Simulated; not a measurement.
Values are calculated unless marked as measured or tabulated.
Q: Coulomb parameter of the 4f shell of the thulium ion Tm3+ in the model configuration [Xe] 4f11 6s1, as a second difference U = [E(n + 0.5) + E(n - 0.5) - 2 E(n)] / (0.5)^2 with all orbitals relaxed. "Bare": the charge of the atom changes with n. "Screened": the 6s shell takes up the change at fixed total charge, which measures U(4f,4f) + U(6s,6s) - 2 U(4f,6s). Level of theory: scalar-relativistic Kohn-Sham, PBE, spin-unpolarised, spherical densities, point nucleus (a radial shooting solver on a logarithmic mesh with Libxc functionals). Estimate both.

A: U(bare) = 21.189 eV, U(screened by 6s) = 9.057 eV, against the Slater integral F0(4f,4f) = 35.353 eV with frozen orbitals.

Cost: 5 timed runs behind this took 0.19 to 0.21 s of wall time each (median 0.2 s), on one thread (processor not recorded).
